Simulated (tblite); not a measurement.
Compound: C₇H₁₃N₂P.
Geometry (GFN2-xTB, Å), atoms numbered from 1 in this order:
```
atom  x, y, z in Å
C1     2.271   -0.411   -1.022
C2     1.927   -0.086    0.216
P3     0.184    0.118    0.677
C4     0.185    0.741    2.245
N5    -0.639   -1.198   -0.074
C6    -0.571   -2.545    0.416
C7    -1.494   -0.802   -1.101
C8    -1.455    0.517   -1.295
N9    -0.566    1.153   -0.422
C10   -0.465    2.582   -0.322
H11    3.297   -0.522   -1.334
H12    1.514   -0.584   -1.772
H13    2.656    0.102    0.992
H14    0.951    0.343    2.893
H15   -0.783    0.878    2.708
H16   -0.074   -3.209   -0.299
H17    0.011   -2.534    1.341
H18   -1.566   -2.946    0.632
H19   -2.089   -1.532   -1.616
H20   -2.012    1.099   -2.004
H21   -1.448    3.047   -0.211
H22    0.133    2.807    0.564
H23    0.027    3.009   -1.202
```

Computed with GFN2-xTB (tblite): harmonic, unscaled wavenumbers at the GFN2-xTB geometry, gas phase. This tight-binding method is rough: wavenumbers can miss measured ones by several per cent, in bad cases by 10 to 20. One conformer, not necessarily the lowest.

Harmonic wavenumbers (cm⁻¹): 60.8, 75.2, 105.5, 122.0, 139.0, 157.0, 170.3, 188.5, 203.0, 236.3, 269.4, 337.6, 369.0, 415.5, 451.2, 468.4, 505.3, 607.9, 630.7, 668.0, 712.5, 721.9, 726.3, 738.7, 854.9, 893.9, 973.1, 982.0, 999.8, 1001.2, 1039.6, 1090.3, 1107.9, 1111.1, 1182.2, 1205.1, 1220.1, 1238.4, 1319.5, 1330.0, 1373.6, 1383.5, 1401.9, 1411.6, 1465.2, 1469.0, 1489.9, 1491.8, 1638.8, 1666.5, 2924.0, 2933.3, 2952.5, 2961.4, 2967.6, 2981.4, 3029.1, 3053.5, 3064.1, 3075.4, 3101.8, 3134.9, 3151.3.

A = 1358, B = 1212, C = 1006 MHz; mass 156.082 u (most abundant isotopes); point group C1, symmetry number 1.

Q: Zero-point energy?

A: Half the sum of the wavenumbers: 40376 cm⁻¹ = 115.44 kcal/mol.

Q: Give the ideal-gas entropy at 298.15 K and 1 bar in the rigid-rotor, harmonic-oscillator model (classical rotation).

A: Translation 41.07, rotation 29.65, vibration 39.48: S = 110.2 cal/(mol K).

Q: And Cp and H(298.15 K) − H(0)?

A: Cp = 48.86 cal/(mol K), of which vibrations give 40.91 (their classical limit is 63 R = 125.2); H(298.15 K) − H(0) = 8.72 kcal/mol without the zero-point energy, 6.35 from vibrations.

Q: Which modes carry the vibrational entropy at 298.15 K?

A: 60.8 cm⁻¹: 4.43; 75.2 cm⁻¹: 4.01; 105.5 cm⁻¹: 3.35; 122.0 cm⁻¹: 3.07; 139.0 cm⁻¹: 2.82; 157.0 cm⁻¹: 2.59 cal/(mol K); the other 57 give 19.21 together.

Q: Blend soft modes into free rotors: weight 1/[1 + (100 cm⁻¹/ν̃)⁴] for the oscillator and the rest for a rotor with moment μB/(μ + B), μ = h/(8π²ν), B = 10⁻⁴⁴ kg m². What vibrational entropy results?

A: 37.42 cal/(mol K) in place of 39.48, which changes −T·S at 298.15 K by +0.61 kcal/mol.

Q: How do the functions run with temperature in this model?

A: 
```tsv
T (K)	S (cal/(mol K))	Cp (cal/(mol K))	H − H(0) (kcal/mol)	G − H(0) (kcal/mol)	ln q(vib)
100	72.7	23.6	1.48	-5.79	1.93
200	93.3	36.7	4.52	-14.14	5.58
300	110.5	49.1	8.81	-24.34	9.22
500	140.9	70.5	20.88	-49.55	16.21
800	178.9	91.2	45.41	-97.72	25.93
1000	200.3	100.3	64.60	-135.69	31.85
```

q(vib) and H(0) count from the zero-point level.

Hindered rotation and anharmonicity are outside this model. Other conformers, if any are populated, would add a mixing term that is left out. The structure is chiral; the term R ln 2 for an equal mix with its mirror image is left out.
